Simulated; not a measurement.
Reactions of `C[SiH2][SnH2][CH3]`.

Computed with an electronic-structure code on PBE0-D4/def2-TZVP structures; ΔE is electronic, products minus reactants. CCSD(T)/CBS is the MP2 limit (def2-TZVPP, def2-QZVPP) plus CCSD(T) − MP2 in def2-TZVPP, frozen cores. Functionals use def2-TZVPP. def2 core potentials past Kr. For Ge, Mo, Sn outer-core shells are correlated without core-valence functions, which leaves a few kJ/mol of doubt a bond. Scalar relativity is left out up to krypton. One conformer a species, not always the lowest.

| reaction | HF/CBS(def2) (kJ/mol) | ωB97X-V (kJ/mol) | MP2/CBS(def2) (kJ/mol) | CCSD(T)/CBS(def2) (kJ/mol) |
| --- | --- | --- | --- | --- |
| `C[SiH2][SnH2][CH3]` + `C=C[SiH2]S` → `C=[CH][SnH2][CH3]` + `C[SiH2][SiH2]S` | 52 | 45 | 50 | 45 |
| `C[SiH2][SnH2][CH3]` + `CB(C)O` → `[CH3][SnH2][SiH2]O` + `CB(C)C` | 51 | 60 | 58 | 60 |
| `C[SiH2][SnH2][CH3]` + `[SiH3][SiH2]S` → `CS[SiH2][SiH3]` + `C[SiH2][SnH3]` | 30 | 31 | 42 | 39 |
| `C[SiH2][SnH2][CH3]` + `B[O][GeH2][F]` → `[CH3][SnH2][SiH2]F` + `B[O][GeH2][CH3]` | -46 | -44 | -49 | -49 |
| `C[SiH2][SnH2][CH3]` + `[O]=[Mo]([OH])(=[S])[Cl]` → `[CH3][SnH2][SiH2]Cl` + `[CH3][Mo](=[O])([OH])=[S]` | 19 | 31 | 54 | 33 |

Largest T1 diagnostic: 0.025, for `[CH3][Mo](=[O])([OH])=[S]`, so its coupled-cluster energy is less sure.

Wall times of runs on species here: CCSD(T)/def2-TZVPP single point (16 runs), 4.1 s to 5 min each. They ran on 2 to 4 threads of various AMD EPYC, Arm Neoverse and Intel Xeon processors (where recorded), plus one NVIDIA H100 GPU for one of the runs. Some shared hosts and GPUs; development build.
